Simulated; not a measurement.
A set of 12 reactions (substitution), with CCSD(T)/CBS values in kJ/mol:

```json
{"reaction": "`C=[CH][Al]([CH3])[OH]` + `OC1=C(F)C1` → `COC1=C(F)C1` + `C=[CH][AlH][OH]`", "ΔE": "90.8"}
{"reaction": "`O=C[CH](Cl)[GeH3]` + `SC[TeH]` → `O=C[Te]CS` + `Cl[CH2][GeH3]`", "ΔE": "-17.0"}
{"reaction": "`CO[SiH2]CCl` + `[SiH3][TeH]` → `[SiH3][Te]CCl` + `CO[SiH3]`", "ΔE": "43.8"}
{"reaction": "`[SiH3]C[CH2][InH2]` + H₂S → `[SiH3]CCS` + `[InH3]`", "ΔE": "36.0"}
{"reaction": "`CCCCCCS` + `C#CCO` → `C#CCOCC` + `CCCCS`", "ΔE": "25.6"}
{"reaction": "`[AsH2]C[TeH]` + `[OH][GeH3]` → `[GeH3][O]C[TeH]` + `[AsH3]`", "ΔE": "62.0"}
{"reaction": "`[CH3][AlH][CH](F)F` + `F[SiH2]N[SiH2]F` → `CN([SiH2]F)[SiH2]F` + `F[CH](F)[AlH2]`", "ΔE": "84.2"}
{"reaction": "`OC(Cl)[O][SbH2]` + CH₃OH → `COC(O)Cl` + `[OH][SbH2]`", "ΔE": "-2.1"}
{"reaction": "`[SiH3]C([SiH3])SS` + H₂Te → `[SiH3]C([SiH3])[TeH]` + `SS`", "ΔE": "-18.9"}
{"reaction": "`CC(C)B(O)O` + `[OH][GaH][Cl]` → `CC(C)[O][GaH][Cl]` + `OBO`", "ΔE": "65.4"}
{"reaction": "`CC(N)(F)F` + H₂S → `CC(N)(F)S` + H–F", "ΔE": "10.6"}
{"reaction": "`N=C(O)CN` + H₂S → `N=C(O)S` + CH₃NH₂", "ΔE": "25.2"}
```

Computed with an electronic-structure code on PBE0-D4/def2-TZVP structures; ΔE is electronic, products minus reactants. CCSD(T)/CBS adds triple-zeta CCSD(T) − MP2 to the extrapolated MP2 energy (def2 sets, frozen cores). This one scheme is used for every species. DFT in def2-TZVPP. B3LYP here is the variant with VWN-RPA as its local correlation; programs differ in this. Elements past krypton have def2 core potentials. For As, Ga, Ge, In, Sb, Te outer-core shells are correlated without core-valence functions, which leaves a few kJ/mol of doubt a bond. Scalar relativity is left out up to krypton. One conformer a species, not always the lowest. Close contacts that the SMILES don't draw, and that count in the energies: Al···F 1.96 Å in `F[CH](F)[AlH2]`.

Q: Give the mean, mean absolute and largest difference (level minus CCSD(T)/CBS, kJ/mol) for: r2SCAN-D4, B3LYP-D4, ωB97X-V, ωB97M-V, PBE, B3LYP, HF/def2-TZVPP, CCSD/def2-TZVPP, HF/def2-QZVPP, MP2/def2-QZVPP, SCS-MP2/def2-QZVPP, HF/CBS(def2), MP2/CBS(def2), CCSD/CBS(def2). (Estimate.)

A: Computed: 
| level | mean | mean absolute | largest |
| --- | --- | --- | --- |
| r2SCAN-D4 | -1.0 | 6.8 | 15.4 |
| B3LYP-D4 | -2.7 | 7.3 | -14.6 |
| ωB97X-V | -0.3 | 7.3 | 16.3 |
| ωB97M-V | 1.4 | 5.1 | 13.6 |
| PBE | -2.6 | 7.1 | -14.7 |
| B3LYP | -2.5 | 9.2 | 21.1 |
| HF/def2-TZVPP | 0.3 | 14.9 | 40.1 |
| CCSD/def2-TZVPP | 1.6 | 4.8 | 13.5 |
| HF/def2-QZVPP | -0.2 | 14.5 | 39.8 |
| MP2/def2-QZVPP | 0.3 | 3.6 | 9.6 |
| SCS-MP2/def2-QZVPP | -1.3 | 2.3 | 4.7 |
| HF/CBS(def2) | -0.3 | 14.5 | 39.7 |
| MP2/CBS(def2) | 0.4 | 5.1 | -12.2 |
| CCSD/CBS(def2) | 1.2 | 2.2 | 5.2 |

The largest T1 diagnostic in the set is 0.016, for `O=C[Te]CS` (customary mark 0.02).

CCSD(T)/CBS is a level of theory with its own doubt, and the functionals carry their triple-zeta basis error, so these figures describe this set and don't rank the functionals.

Wall-clock times of runs on species here (2 to 21 atoms): PBE0-D4/def2-TZVPP single point (46 runs), 0.15 to 13 s each on 2 to 4 threads, plus one NVIDIA H100 GPU for 4 of the runs; r2SCAN-D4/def2-TZVPP single point (46 runs), 0.45 to 15 s each on 2 to 4 threads, plus one NVIDIA H100 GPU for 4 of the runs; B97M-V/def2-TZVPP single point (38 runs), 0.45 to 24 s each on 2 to 4 threads, plus one NVIDIA H100 GPU for one of the runs; MP2/def2-QZVPP single point (36 runs), 3.5 to 55 s each on 2 to 4 threads, plus one NVIDIA H100 GPU for 4 of the runs; CCSD(T)/def2-QZVPP single point (10 runs), 0.75 s to 2.5 min each on 2 to 4 threads, plus one NVIDIA H100 GPU for 2 of the runs; PBE0-D4/def2-TZVP vibrational analysis (37 runs), 1.2 s to 6.6 min each on 2 to 4 threads. They ran on various AMD EPYC, Arm Neoverse and Intel Xeon processors (where recorded). Some hosts and some GPUs were shared with other jobs. The program was a development build.
